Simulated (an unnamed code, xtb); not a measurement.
One start, two levels: GeF2Cl2, start shape: seesaw, trans F/F.

```xyz
5

Ge     0.3667    -0.2234     0.0479
F      0.8990     0.9048     1.2354
F     -0.1655    -1.3516    -1.1397
Cl     0.2527     1.3658    -1.4109
Cl    -1.3528    -0.6956     1.2672
```
Charge 0, spin multiplicity 1.

With GFN2-xTB as run in xtb the first stationary point (minimum) lies 37.3 kcal/mol below the start; the intended bonds are there, in a shape that is four-coordinate with largest angles of 120° and 109°; point group C2v.

What does PBE0/def2-TZVP, restricted in the unnamed code give from the same start?

The same connectivity: the first stationary point (minimum) lies 56.0 kcal/mol below the start; the intended bonds are there, in a shape that is tetrahedral; point group C2v.
Bonds (Å): Ge1–F2 1.705, Ge1–F3 1.705, Ge1–Cl4 2.097, Ge1–Cl5 2.097; angles (°): F2–Ge1–F3 106.1, F2–Ge1–Cl4 109.3, F2–Ge1–Cl5 109.3, F3–Ge1–Cl4 109.3, F3–Ge1–Cl5 109.3, Cl4–Ge1–Cl5 113.4.  Bonds are judged by distance (1.2 times the sum of covalent radii, 1.32 for bridging hydrogen, 1.5 where pieces are held stiffly; atoms across a flat four-ring of two O, N, S or halogen bridges, and doubly bridged s-block atoms, are not joined).
